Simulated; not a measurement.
No+, 101 electrons, occupied as [Rn] 5f14 6f1 (not the ground configuration). Calculated with a radial shooting solver on a logarithmic mesh with Libxc functionals: Dirac Kohn-Sham, AM05, spin-unpolarised, spherical densities, point nucleus; open shells fill j = l - 1/2 first.

X-ray form factor f0, the Fourier transform of the density (f0(0) = 101):

sin(theta)/lambda (1/angstrom)  f0 (electrons)
0.05                                    99.208
0.1                                     96.393
0.15                                    92.529
0.2                                     87.855
0.25                                    82.901
0.3                                     78.010
0.4                                     69.151
0.5                                     61.826
0.6                                     55.848
0.8                                     46.750
1                                       40.134
1.25                                    33.886
1.5                                     28.870
2                                       21.150

Timing: the run behind this took 0.26 s (wall time) on one thread of Arm Neoverse V2. The host was shared, so the time is rough.
